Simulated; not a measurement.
Reactions of AlFH$_{5}$NSi (`[NH2][Al]([F])[SiH3]`).

Program: an electronic-structure code. Geometries: PBE0-D4/def2-TZVP. ΔE: electronic, gas phase. CCSD(T)/CBS adds triple-zeta CCSD(T) − MP2 to the extrapolated MP2 energy (def2 sets, frozen cores). This one scheme is used for every species. Functionals use def2-TZVPP. For Br outer-core shells are correlated without core-valence functions, which leaves a few kJ/mol of doubt a bond. Scalar relativity is left out up to krypton. One conformer a species, not always the lowest.

```tsv
reaction	ωB97X-V (eV)	CCSD(T)/CBS(def2) (eV)
`[NH2][Al]([F])[SiH3]` + `C#CN[SiH3]` → `[NH2][Al]([F])[NH][SiH3]` + `C#C[SiH3]`	-1.71	-1.89
`[NH2][Al]([F])[SiH3]` + `NC(O)=S` → `NC([SiH3])=S` + `[NH2][Al]([OH])[F]`	-1.10	-1.33
`[NH2][Al]([F])[SiH3]` + `O[SiH2]PO` → `OP[SiH2][SiH3]` + `[NH2][Al]([OH])[F]`	-0.35	-0.41
`[NH2][Al]([F])[SiH3]` + `C[SiH3]` → `C[SiH2][Al]([F])[SiH3]` + NH₃	1.04	1.04
`[NH2][Al]([F])[SiH3]` + `C[CH2][Zn][NH2]` → `C[CH2][Al]([F])[SiH3]` + `[NH2][Zn][NH2]`	0.68	0.69
`[NH2][Al]([F])[SiH3]` + HBr → `[NH2][Al]([F])[Br]` + SiH₄	-1.55	-1.58
`[NH2][Al]([F])[SiH3]` + `N[SiH2][SiH2][SiH3]` → `[NH2][AlH][SiH3]` + `N[SiH](F)[SiH2][SiH3]`	0.36	0.40
`[NH2][Al]([F])[SiH3]` + `N[SiH2]C(Cl)Cl` → `N[SiH2][Al]([NH2])[F]` + `[SiH3]C(Cl)Cl`	0.27	0.28
`[NH2][Al]([F])[SiH3]` + `OPO` → `[NH2][Al]([F])[PH]O` + `O[SiH3]`	-0.57	-0.63
`[NH2][Al]([F])[SiH3]` + `F[Si]1(F)CS1` → `[F][Al]([F])[SiH3]` + `N[Si]1(F)CS1`	-0.28	-0.28
```

Largest T1 diagnostic: 0.018, for `NC([SiH3])=S`.

Wall times of runs on species here (2 to 13 atoms): PBE0-D4/def2-TZVPP single point (30 runs), 0.45 to 4.5 s each; wB97X-V/def2-TZVPP single point (30 runs), 1.1 to 12 s each; CCSD(T)/def2-TZVPP single point (28 runs), 0.89 s to 4.3 min each; PBE0-D4/def2-TZVP vibrational analysis (21 runs), 3.5 s to 2.7 min each. They ran on 2 to 4 threads of various AMD EPYC, Arm Neoverse and Intel Xeon processors (where recorded). Some hosts were shared, so the times are rough. The program was a development build.
